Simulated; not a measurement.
The numbers below are computed, except where a source is named.
Q: Species: Cn33+. Configuration: [Xe] 4f14 5d(3/2: 4, 5/2: 5) 5f(5/2: 2, 7/2: 0) (not the ground configuration). Code: a radial shooting solver on a logarithmic mesh with Libxc functionals. Model: Dirac Kohn-Sham, BLYP, spin-unpolarised, spherical densities, finite nucleus; Fermi nuclear charge, rms radius 6.07 fm (estimated from 0.836 A^(1/3) + 0.57 fm). Some entries of the table are withheld. Estimate them.

orbital,occ.,eigenvalue (hartree),r(max) (bohr),<r^2> (bohr^2)
1s1/2,2,-7068.578,0.005281,0.0001410
2s1/2,2,-1464.907,0.03464,0.002001
2p1/2,2,-1429.673,0.02255,0.001285
2p3/2,4,-1031.198,0.03457,0.002433
3s1/2,2,-418.7388,0.09976,0.01323
3p1/2,2,-401.1343,0.09062,0.01152
3p3/2,4,-304.7245,0.1139,0.01747
3d3/2,4,-276.7512,0.08606,0.01278
3d5/2,6,-260.2665,0.09173,0.01428
4s1/2,2,-144.4028,0.2206,0.05913
4p1/2,2,-135.7328,0.2146,0.05720
4p3/2,4,-107.9983,0.2568,0.08071
4d3/2,4,-94.42270,0.2426,0.07628
4d5/2,6,-89.91000,0.2534,0.08286
4f5/2,6,-72.20212,0.2063,0.07015
4f7/2,8,-70.85854,0.2109,0.07296
5s1/2,2,-61.73679,0.4345,0.2178
5p1/2,2,-57.76709,0.4370,0.2232
5p3/2,4,-49.06037,0.5095,0.2984
5d3/2,4,(1),0.5196,0.3182
5d5/2,5,(2),0.5380,0.3394
5f5/2,2,-34.32301,0.5498,(3)
5f7/2,0,-33.95252,0.5579,(4)

A: 
(1) 5d3/2 eigenvalue (hartree): -43.06368
(2) 5d5/2 eigenvalue (hartree): -41.68935
(3) 5f5/2 <r^2> (bohr^2): 0.3731
(4) 5f7/2 <r^2> (bohr^2): 0.3830

The run behind this needed 0.22 s of wall time on one thread (processor not recorded).
